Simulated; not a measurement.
Es1.5+, configuration [Rn] 5f9 7s1 7p1.5 (fractional occupations, a model configuration). Method: Dirac Kohn-Sham, PBEsol, spin-unpolarised, spherical densities, finite nucleus; open shells are shared between the two j in proportion to 2j + 1; Fermi nuclear charge, rms radius 5.85 fm (estimated from 0.836 A^(1/3) + 0.57 fm); computed with a radial shooting solver on a logarithmic mesh with Libxc functionals.

Unscreened Slater integrals over Kohn-Sham orbitals (hartree). Large and small components are both included.

\begin{tabular}{lr}
integral & value \\ \hline
F0(7p3/2,7p3/2) & 0.22011 \\
F2(7p3/2,7p3/2) & 0.12268 \\
F0(7p3/2,7p1/2) & 0.23328 \\
G2(7p3/2,7p1/2) & 0.12096 \\
F0(7p3/2,7s1/2) & 0.24643 \\
G1(7p3/2,7s1/2) & 0.12846 \\
F0(7p3/2,5f7/2) & 0.28321 \\
F2(7p3/2,5f7/2) & 0.047652 \\
G2(7p3/2,5f7/2) & 0.012333 \\
G4(7p3/2,5f7/2) & 0.011114 \\
F0(7p1/2,7p1/2) & 0.25086 \\
F0(7p1/2,7s1/2) & 0.26929 \\
G1(7p1/2,7s1/2) & 0.17863 \\
F0(7p1/2,5f7/2) & 0.31966 \\
G4(7p1/2,5f7/2) & 0.014195 \\
F0(7s1/2,7s1/2) & 0.29484 \\
F0(7s1/2,5f7/2) & 0.37133 \\
G3(7s1/2,5f7/2) & 0.021586 \\
F0(5f7/2,5f7/2) & 0.84515 \\
F2(5f7/2,5f7/2) & 0.42126 \\
F4(5f7/2,5f7/2) & 0.27571 \\
F6(5f7/2,5f7/2) & 0.20269 \\
\end{tabular}

Time and hardware: the run behind this took 0.24 s (wall time) on one thread (processor not recorded).
